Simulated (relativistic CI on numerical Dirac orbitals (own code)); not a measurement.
**The 41-electron sequence from Tl XLI to Fm LX**

Method of calculation: Dirac-Coulomb-Breit CI, orbitals from a KLI potential per configuration, model QED, unscaled Slater integrals (own radial code, finite nucleus).

Configuration list (outside the closed core [Ar] 3d10): 4s2.4p6.4d5, 4s2.4p6.4d4.5s, 4s2.4p5.4d6, 4s2.4p4.4d7, 4s.4p6.4d6, 4s2.4p6.4d4.5p, 4s2.4p6.4d3.5s2. Levels of other configurations are missing.

Energies above each ion's lowest level, in eV. Levels are followed by their leading LS label, which can pass from one level to another where the coupling changes.

```tsv
Ion	4s2.4p6.4d5 6S_5/2	4s2.4p6.4d5 4G_7/2	4s2.4p6.4d5 4D_3/2	4s2.4p6.4d5 2H_11/2	4s2.4p6.4d5 2G_9/2	4s2.4p6.4d5 2D_5/2	4s2.4p6.4d5 2F_7/2
Tl XLI	23.144	28.875	29.183	30.322	32.252	33.438	35.638
Pb XLII	25.011	30.821	31.152	32.288	34.281	35.522	37.73
Bi XLIII	26.983	32.872	33.226	34.357	36.413	37.709	39.927
At XLV	31.255	37.298	37.699	38.818	41.001	0	44.644
Rn XLVI	33.561	39.682	40.106	41.217	43.463	0	47.172
Fr XLVII	35.986	42.182	42.63	43.733	46.041	0	49.817
Ra XLVIII	38.531	44.805	45.277	46.369	48.741	0	52.584
Ac XLIX	41.202	47.552	48.049	49.13	51.565	0	55.475
Th L	44.002	50.429	50.95	52.018	54.517	0	58.495
Pa LI	46.935	53.438	53.984	55.039	57.602	0	61.648
Cm LVI	63.738	70.623	71.298	72.269	75.153	0	79.548
Bk LVII	67.556	74.518	75.219	76.17	79.119	0	83.585
Cf LVIII	71.537	78.575	79.304	80.233	83.248	0	87.784
Es LIX	75.685	82.8	83.556	84.462	87.543	0	92.151
Fm LX	80.005	87.197	87.98	88.863	92.01	0	96.69
```

The lowest level keeps the configuration 4s2.4p6.4d5 and J = 5/2 throughout.

Between Z = 97 and 100 the energy of 4s2.4p6.4d5 6S_5/2 follows a local power law Z^5.6. For orientation: electrostatic splittings inside a shell grow about linearly with the screened charge, excitations that change n as its square, and fine structure as its fourth power; written in Z itself the exponents are larger, since the screened charge grows faster in proportion.

Run times: 15 timed runs behind this took 0.3 to 0.36 s of wall time each (median 0.32 s), on one thread (processor not recorded).
